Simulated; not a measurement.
Benzotrithiophene (C12H6S3). The state is a singlet with charge 0. Geometry PBE-D4/def2-SVP; atoms count from 1.

Cartesian coordinates in Å:
```
C 1.929 1.517 -2.555
C 1.454 2.048 -1.381
C 0.704 1.097 -0.607
C 0.634 -0.170 -1.242
S 1.488 -0.156 -2.767
C -0.056 -1.274 -0.665
C -0.234 -2.615 -1.150
C -0.971 -3.395 -0.292
S -1.478 -2.533 1.135
C -0.688 -1.074 0.590
C -0.649 0.177 1.271
C -1.220 0.567 2.531
C -0.958 1.878 2.848
S -0.009 2.689 1.631
C 0.053 1.244 0.652
H 2.527 2.016 -3.328
H 1.630 3.088 -1.073
H 0.173 -2.982 -2.102
H -1.255 -4.447 -0.414
H -1.803 -0.106 3.175
H -1.271 2.431 3.742
```

Estimate the Mulliken populations from the PBE0/def2-TZVP orbitals of the program.


```json
{"atom": "C1", "charge (e)": "-0.14"}
{"atom": "C2", "charge (e)": "-0.26"}
{"atom": "C3", "charge (e)": "0.19"}
{"atom": "C4", "charge (e)": "-0.11"}
{"atom": "S5", "charge (e)": "0.04"}
{"atom": "C6", "charge (e)": "0.18"}
{"atom": "C7", "charge (e)": "-0.26"}
{"atom": "C8", "charge (e)": "-0.14"}
{"atom": "S9", "charge (e)": "0.04"}
{"atom": "C10", "charge (e)": "-0.11"}
{"atom": "C11", "charge (e)": "0.19"}
{"atom": "C12", "charge (e)": "-0.26"}
{"atom": "C13", "charge (e)": "-0.14"}
{"atom": "S14", "charge (e)": "0.04"}
{"atom": "C15", "charge (e)": "-0.11"}
{"atom": "H16", "charge (e)": "0.15"}
{"atom": "H17", "charge (e)": "0.14"}
{"atom": "H18", "charge (e)": "0.14"}
{"atom": "H19", "charge (e)": "0.15"}
{"atom": "H20", "charge (e)": "0.14"}
{"atom": "H21", "charge (e)": "0.15"}
```
Mulliken values depend strongly on the basis.

And the Mayer bond orders between heavy atoms (over 0.3)?

C1–C2 1.75 (1.37 Å); C1–S5 1.18 (1.74 Å); C2–C3 1.14 (1.44 Å); C3–C4 1.31 (1.42 Å); C3–C15 1.07 (1.42 Å); C4–S5 1.30 (1.75 Å); C4–C6 1.07 (1.42 Å); C6–C7 1.14 (1.44 Å); C6–C10 1.31 (1.42 Å); C7–C8 1.75 (1.37 Å); C8–S9 1.18 (1.74 Å); S9–C10 1.30 (1.75 Å); C10–C11 1.07 (1.42 Å); C11–C12 1.14 (1.44 Å); C11–C15 1.31 (1.42 Å); C12–C13 1.75 (1.37 Å); C13–S14 1.18 (1.74 Å); S14–C15 1.30 (1.75 Å).
